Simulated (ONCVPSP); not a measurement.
## Building the ONCV potential for thulium (PBE, fully relativistic).

```json
{
  "Element": "Tm (Z = 69)",
  "Generator": "ONCVPSP 4.0.1",
  "Type": "optimised norm-conserving Vanderbilt (ONCV)",
  "Functional": "PBE",
  "Relativity": "fully relativistic",
  "Frozen core": "[Kr] 4d10",
  "Valence charge": "23",
  "Reference configuration": "4f13 5s2 5p6 6s1.75 (charge +0.25)",
  "Partial waves": "5s+6s: rc 2.40 bohr, ncon 4, nbas 7, qcut 6.5 1/bohr, 2 projectors; 5p: rc 1.65 bohr, ncon 3, nbas 6, qcut 5.8 1/bohr, 2 projectors, debl 3 Ha; d scattering state at 0.42 Ha: rc 1.90 bohr, ncon 4, nbas 7, qcut 4.6 1/bohr, 2 projectors, debl 2.7 Ha; 4f: rc 1.10 bohr, ncon 4, nbas 8, qcut 16.2 1/bohr, 2 projectors, debl 1.7 Ha",
  "Local potential": "polynomial inside 0.75 bohr (lpopt 5, dvloc0 0 Ha)",
  "Core correction": "Teter function, fcfact 5.5, rcfact 1.4"
}
```

Open shells are filled in proportion to 2j + 1.

In the d channel the program set the typed energies aside and used 0.050, 2.750 Ha (j = l + 1/2; the other j can differ).

All-electron outer shells of the reference configuration (PBE, scalar-relativistic, ld1.x):

```csv
shell,level (eV),outermost node (bohr),outermost maximum (bohr)
5s,-54.93,0.59,1.10
5p,-28.46,0.63,1.26
6s,-5.13,1.49,3.29
4f,-4.63,–,0.50
```

Results:

| Item | Value |
| --- | --- |
| Cutoffs needed | 111 Ha and 127 Ha (the cutoffs (Ha) at which the residual kinetic energy of the hardest occupied pseudo-wave falls to 1 and 0.1 mHa per electron) |
| Ghost test | ghosts flagged at negative energy: s at -393.3 eV, p3/2 at -50.5 eV, p1/2 at -11.1 eV; GHOST(+) flagged for d5/2 at 189.8 eV, d3/2 at 201.3 eV; a true bound ghost makes a file unfit for plane-wave use |
| Configuration tests | tests left out (the all-electron energies of this program are off by 10 to 40 meV for near-neutral 4f atoms) |
| rms error of d²Exc/dni dnj | 6.79 mHa without and 2.84 mHa with the model core |

Generation and tests took about 9.6 s on one core of a shared server CPU.
